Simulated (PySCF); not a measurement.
A GIAO shielding run with PySCF (density fitting, non-relativistic, gas phase) on SMILES [C@]12([C@H](C)[C@@H]1F)[SiH2]CCS2, C₆H₁₁FSSi:

```
$ OMP_NUM_THREADS=1 python probes_run.py task.json out

{"job": {"kind": "nmr", "xc": "PBE0", "basis": "pcSseg-1"}, "charge": 0, "multiplicity": 1}
C     -2.215596     0.873269     1.018225
C     -1.588369     0.379729    -0.259791
C     -1.610768    -1.079458    -0.583790
F     -2.199534    -1.936590     0.295924
C     -0.306508    -0.431724    -0.232326
Si     1.082836    -0.209683    -1.503014
C      2.522514    -0.106033    -0.259363
C      1.917130     0.213231     1.101099
S      0.441409    -0.823695     1.372336
H     -2.108829     0.126224     1.800766
H     -1.734737     1.793818     1.345054
H     -3.275308     1.068386     0.864862
H     -1.701512     1.055331    -1.101969
H     -1.785319    -1.427301    -1.596746
H      0.870494     1.042825    -2.234119
H      1.180917    -1.364552    -2.392910
H      3.267007     0.645507    -0.518506
H      3.039196    -1.064684    -0.202482
H      1.603318     1.256149     1.158437
H      2.596512    -0.000070     1.925276
```

Hardware: 1 thread of an Arm Neoverse N1, shared host. The job also computes population analyses, field gradients, ring-centre shieldings.

(1) How large is the calculation?

(2) How long does it take, and how much memory does it need?

Answers

(1) 86 electrons, 222 basis functions and 1195 auxiliary functions.

(2) 110 s of wall time, with 14 SCF cycles and 5 response iterations; peak memory 0.97 GiB. Times on a shared host scatter by some tens of per cent.
